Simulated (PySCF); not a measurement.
Isomers of C8H12.

All values: PBE0/def2-SVPD (PySCF) at GFN2-xTB geometries, gas phase, one conformer each. Core orbitals are frozen in the response; Δα² is half the sum of the squared differences of the principal polarisabilities.

**Question.** Rank by HOMO–LUMO gap, highest first.
A. `[CH2:1]=[CH:2]/[CH:3]=[CH:4]\[C@H:5]([CH3:6])[CH:7]=[CH2:8]` with C1–C2–C3–C4 180°, C3–C4–C5–C6 -118°, C4–C5–C7–C8 116°
B. `[CH3:1][CH2:2][C:3]1=[CH:4][CH:5]=[CH:6][CH2:7][CH2:8]1` with C1–C2–C3–C4 -111°, C3–C4–C5–C6 15°, C5–C6–C7–C8 -32°, C6–C7–C8–C3 46°, C2–C3–C8–C7 150°
C. `[CH3:1][CH2:2][C:3]#[C:4]/[CH:5]=[CH:6]/[CH2:7][CH3:8]` with C5–C6–C7–C8 119°
D. `[CH2:1]=[C:2](/[CH:3]=[CH:4]/[CH3:5])[CH:6]1[CH2:7][CH2:8]1` with C1–C2–C3–C4 -178°, C1–C2–C6–C7 35°
E. `C#CC(=C)C(C)(C)C`
F. `[CH2:1]=[CH:2][CH2:3][CH2:4][CH:5]=[C:6]1[CH2:7][CH2:8]1` with C1–C2–C3–C4 118°, C2–C3–C4–C5 -64°, C3–C4–C5–C6 -118°

**Answer.** F (7.23 eV), E (6.30 eV), C (5.99 eV), D (5.85 eV), A (5.72 eV), B (5.38 eV).

**Question.** Rank by HOMO energy, highest first.
A. `[CH2:1]=[CH:2]/[CH:3]=[CH:4]\[C@H:5]([CH3:6])[CH:7]=[CH2:8]` with C1–C2–C3–C4 180°, C3–C4–C5–C6 -118°, C4–C5–C7–C8 116°
B. `[CH3:1][CH2:2][C:3]#[C:4]/[CH:5]=[CH:6]/[CH2:7][CH3:8]` with C5–C6–C7–C8 119°
C. `CC1=CC=CC1(C)C` (1,5,5-trimethylcyclopentadiene)
D. `[CH2:1]=[CH:2][CH2:3][CH2:4][CH:5]=[C:6]1[CH2:7][CH2:8]1` with C1–C2–C3–C4 118°, C2–C3–C4–C5 -64°, C3–C4–C5–C6 -118°

**Answer.** C (-6.01 eV), B (-6.40 eV), A (-6.59 eV), D (-7.00 eV).

All values together:

```csv
SMILES,μ (D),HOMO (eV),LUMO (eV),α (Å³),Δα (Å³)
CCC1=CC=CCC1,0.66,-5.95,-0.57,13.86,5.76
C=CCCC=C1CC1,0.45,-7.00,0.23,14.33,5.80
C=C/C=C\[C@H](C)C=C,0.26,-6.59,-0.86,15.67,12.33
C=C/C=C/CCC=C,0.59,-6.54,-0.70,15.59,9.54
C=C(/C=C/C)C1CC1,0.65,-6.41,-0.56,14.52,7.84
CC1=CC=CC1(C)C,0.63,-6.01,-0.39,13.49,3.89
C#CC(=C)C(C)(C)C,0.50,-7.00,-0.70,14.05,4.95
CCC#C/C=C/CC,0.37,-6.40,-0.41,15.57,12.00
```

Conformers: `[CH3:1][CH2:2][C:3]1=[CH:4][CH:5]=[CH:6][CH2:7][CH2:8]1` with C1–C2–C3–C4 -111°, C3–C4–C5–C6 15°, C5–C6–C7–C8 -32°, C6–C7–C8–C3 46°, C2–C3–C8–C7 150°; `[CH2:1]=[CH:2][CH2:3][CH2:4][CH:5]=[C:6]1[CH2:7][CH2:8]1` with C1–C2–C3–C4 118°, C2–C3–C4–C5 -64°, C3–C4–C5–C6 -118°; `[CH2:1]=[CH:2]/[CH:3]=[CH:4]\[C@H:5]([CH3:6])[CH:7]=[CH2:8]` with C1–C2–C3–C4 180°, C3–C4–C5–C6 -118°, C4–C5–C7–C8 116°; `[CH2:1]=[CH:2]/[CH:3]=[CH:4]/[CH2:5][CH2:6][CH:7]=[CH2:8]` with C1–C2–C3–C4 179°, C3–C4–C5–C6 -120°, C4–C5–C6–C7 67°, C5–C6–C7–C8 120°; `[CH2:1]=[C:2](/[CH:3]=[CH:4]/[CH3:5])[CH:6]1[CH2:7][CH2:8]1` with C1–C2–C3–C4 -178°, C1–C2–C6–C7 35°; `[CH3:1][CH2:2][C:3]#[C:4]/[CH:5]=[CH:6]/[CH2:7][CH3:8]` with C5–C6–C7–C8 119°.

Time and hardware: 8 timed runs behind this (TDDFT PBE0/def2-SVPD; inputs of 20 atoms) needed 43 to 88 s of wall time each (median 52 s), on one thread of various Arm Neoverse and Intel Xeon processors. The hosts were shared with other jobs, which can slow a run.
